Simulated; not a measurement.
Reaction (formal exchange of groups at a Ga–O bond): `CC(C)[O][GaH][OH]` + `CC(C)C(C)Cl` → `CC(C)[O][GaH][Cl]` + `CC(C)C(C)O`

Computed with an electronic-structure code on PBE0-D4/def2-TZVP structures; ΔE is electronic, products minus reactants. CCSD(T)/CBS adds triple-zeta CCSD(T) − MP2 to the extrapolated MP2 energy (def2 sets, frozen cores). DFT in def2-TZVPP. B3LYP here is the variant with VWN-RPA as its local correlation; programs differ in this. For Ga outer-core shells are correlated without core-valence functions, which leaves a few kJ/mol of doubt a bond. Scalar relativity is left out up to krypton. One conformer a species, not always the lowest.

```
             level  ΔE (kJ/mol)  difference from CCSD(T)/CBS
            PBE-D4        -39.5                         -3.7
         r2SCAN-D4        -41.8                         -6.0
           PBE0-D4        -45.3                         -9.5
          B3LYP-D4        -42.8                         -7.0
           ωB97X-V        -43.7                         -7.9
            B2PLYP        -38.7                         -2.9
     HF/def2-TZVPP        -57.9                        -22.1
    MP2/def2-TZVPP        -31.3                          4.5
SCS-MP2/def2-TZVPP        -33.4                          2.4
   CCSD/def2-TZVPP        -41.1                         -5.3
CCSD(T)/def2-TZVPP        -38.1                         -2.3
    MP2/def2-QZVPP        -29.6                          6.2
SCS-MP2/def2-QZVPP        -31.9                          3.9
      HF/CBS(def2)        -56.3                        -20.5
     MP2/CBS(def2)        -29.1                          6.7
    CCSD/CBS(def2)        -38.9                         -3.1
       CCSD(T)/CBS        -35.8                            0
```

Largest T1 diagnostic among the species: 0.014.

From PBE to PBE0 (25 % exact exchange), in def2-TZVPP and without D4, ΔE moves by −5.6 kJ/mol. In def2-TZVPP, CCSD(T) changes the Hartree–Fock value by +19.8 kJ/mol (the triples alone add +3.1 kJ/mol) and MP2 changes it by +26.6 kJ/mol.

CCSD(T)/CBS has its own doubt, a few kJ/mol and more with outer-core shells, so smaller differences from it don't rank the levels.

Wall times of runs on species here (14 to 18 atoms): PBE0-D4/def2-TZVPP single point (4 runs), 2.1 to 13 s each; wB97X-V/def2-TZVPP single point (4 runs), 2.8 to 10 s each; B3LYP-D4/def2-TZVPP single point (4 runs), 2.4 to 11 s each; r2SCAN-D4/def2-TZVPP single point (4 runs), 3.3 to 13 s each; CCSD(T)/def2-TZVPP single point (4 runs), 8.6 to 16 s each; PBE0-D4/def2-TZVP relaxation (4 runs), 11 to 90 s each. They ran on one NVIDIA H100 GPU, with 2 threads of AMD EPYC 7R13. The hosts and some GPUs were shared, so the times are rough. The program was a development build.
